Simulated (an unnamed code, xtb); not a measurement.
One start relaxed at several levels (xtb for GFN2-xTB, else the unnamed code in def2-TZVP; the unnamed code runs unrestricted): C2H7Si (intended: SMILES C[SiH]C), torsions set: C1-Si2-C3-H8 = 60 deg, H4-C1-Si2-C3 = 60 deg.

```xyz
10

C     -0.0837    -1.1262     1.1147
Si     0.8801    -0.1037    -0.1723
C     -0.1727     1.3246    -0.8506
H     -0.9818    -1.5535     0.6701
H      0.5202    -1.9465     1.4896
H     -0.3888    -0.5246     1.9665
H      1.4028    -0.9425    -1.2546
H     -0.4752     1.9983    -0.0490
H     -1.0784     0.9628    -1.3314
H      0.3774     1.9112    -1.5829
```
Charge 0, spin multiplicity 2.

Bonds are judged by distance (1.2 times the sum of covalent radii, 1.32 for bridging hydrogen, 1.5 where pieces are held stiffly; atoms across a flat four-ring of two O, N, S or halogen bridges, and doubly bridged s-block atoms, are not joined).

The multiplicity alone is fixed; the levels may sit in different spatial states.

```tsv
level	first stationary point	lowering from it (kcal/mol)	final structure	point group	C–Si bonds (Å)	C–H bonds (Å)	Si–H bonds (Å)	lowest mode (cm⁻¹)	rough cost (core-s, shared machine)
GFN2-xTB	minimum	0.0	same bonds	Cs	1.900	1.086 to 1.089	1.467	110	-
PBE	minimum	0.0	same bonds	Cs	1.890	1.099 to 1.103	1.505	134	200
B3LYP (VWN5)	minimum	0.0	same bonds	Cs	___	___	___	___	300
```

Q: Estimate the withheld B3LYP (VWN5) entries.

A: 
- B3LYP (VWN5), C–Si bonds (Å): 1.887
- B3LYP (VWN5), C–H bonds (Å): 1.092 to 1.095
- B3LYP (VWN5), Si–H bonds (Å): 1.493
- B3LYP (VWN5), lowest mode (cm⁻¹): 138

GFN2-xTB: This xTB method has no spin polarisation; the multiplicity only sets the occupations.
PBE, B3LYP (VWN5): At the end point <S²> = 0.75.
